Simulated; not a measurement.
Reactions of `C=C[SiH2]BN`.

Gas-phase electronic energies from the program, PBE0-D4/def2-TZVP geometries. CCSD(T)/CBS is the MP2 limit (def2-TZVPP, def2-QZVPP) plus CCSD(T) − MP2 in def2-TZVPP, frozen cores. This one scheme is used for every species. DFT in def2-TZVPP. def2 core potentials past Kr. For Ge, Sn outer-core shells are correlated without core-valence functions, which leaves a few kJ/mol of doubt a bond. Scalar relativity is left out up to krypton. Each species was taken in one conformer, which may not be the lowest.

```csv
reaction,ωB97M-V (kJ/mol),PBE0-D4 (kJ/mol),CCSD/CBS(def2) (kJ/mol),B2PLYP (kJ/mol)
`C=C[SiH2]BN` + `SC1N[SiH2]1` → `NBC1N[SiH2]1` + `C=C[SiH2]S`,-135,-129,-135,-134
`C=C[SiH2]BN` + `N[CH2][SnH3]` → `C=C[SiH2][SnH3]` + `NBCN`,-70,-72,-69,-68
`C=C[SiH2]BN` + `NC[S][GeH3]` → `C=C[SiH2][S][GeH3]` + `NBCN`,-120,-114,-120,-115
`C=C[SiH2]BN` + silanol → `C=C[SiH2]O[SiH3]` + `BN`,-134,-118,-136,-135
`C=C[SiH2]BN` + `O[SiH2]F` → `C=C[SiH2]O[SiH2]F` + `BN`,-132,-117,-135,-134
```

(1) Give the CCSD(T)/CBS values in the same order. (Estimate.)

Largest T1 diagnostic: 0.013, for `NBC1N[SiH2]1`.

Results:

(1) The program gave: -133, -66, -118, -132, -130 kJ/mol.

Wall-clock times of runs on species here: CCSD(T)/def2-QZVPP single point (2 runs), 18 s to 3.9 min each. They ran on 2 to 3 threads (processor not recorded), plus one NVIDIA H100 GPU for one of the runs. Some shared GPUs; development build.
